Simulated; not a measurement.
Molecule: C4H10O (charge 0, singlet). SMILES: COC(C)C
Geometry from a B3LYP-D3(BJ)/def2-TZVP optimisation:
```
C
H 1 1.1007
O 1 1.4264 2 108.24
C 3 1.4095 1 114.85 2 -47.86
H 4 1.0893 3 107.06 1 172.43
H 4 1.0959 5 108.52 3 -121.71
H 4 1.0982 5 108.86 6 -117.86
C 1 1.5180 2 109.15 3 115.45
H 8 1.0900 1 110.46 2 -59.15
H 8 1.0911 9 108.75 1 -121.61
H 8 1.0917 9 108.33 10 -117.72
C 1 1.5254 2 108.90 3 -121.92
H 12 1.0904 1 111.90 2 57.96
H 12 1.0916 13 107.61 1 121.31
H 12 1.0919 13 108.43 14 117.16
```

Wanted: atomisation energy, in kcal/mol. Conventions: non-relativistic; open shells spin-unrestricted; no dispersion term unless named; 6-31G* and kin with 6d, 5d where marked; no spin-orbit coupling; atomisation electronic, to ground-state atoms; frozen cores in correlated levels. Basis-set limits of correlation are two-point, X^-3; Hartree-Fock from the larger set. Ab initio and DFT rows: single points at B3LYP-D3(BJ) geometries.

```csv
species,coefficient,"E at HF/6-31G*, Eh","E at PBE/def2-TZVPD, Eh"
COC(C)C,-1,-232.14056,-233.43765
C atom,+4,-37.68086,-37.79605
H atom,+10,-0.49823,-0.49962
O atom,+1,-74.78393,-75.01069
```

Coupled cluster is a level with limits of its own, used here on species with T1 under 0.025 (0.045 for open shells) and stable references: CCSD(T)/CBS(cc-pVTZ,cc-pVQZ). Value to compare with, CCSD(T)/CBS(cc-pVTZ,cc-pVQZ): 1390.9 kcal/mol. 1 Eh = 627.5095 kcal/mol.

### Question
Work the quantity out at each level, and compare with CCSD(T)/CBS(cc-pVTZ,cc-pVQZ).

### Answer

- HF/6-31G*: the sum of coefficient times E is 1.65089 Eh, or 1035.95 kcal/mol. Result: 1035.9 kcal/mol. Its difference against CCSD(T)/CBS(cc-pVTZ,cc-pVQZ) is -355.0 kcal/mol.
- PBE/def2-TZVPD: the sum of coefficient times E is 2.24656 Eh, or 1409.74 kcal/mol. Result: 1409.7 kcal/mol. Its difference against CCSD(T)/CBS(cc-pVTZ,cc-pVQZ) is 18.8 kcal/mol.
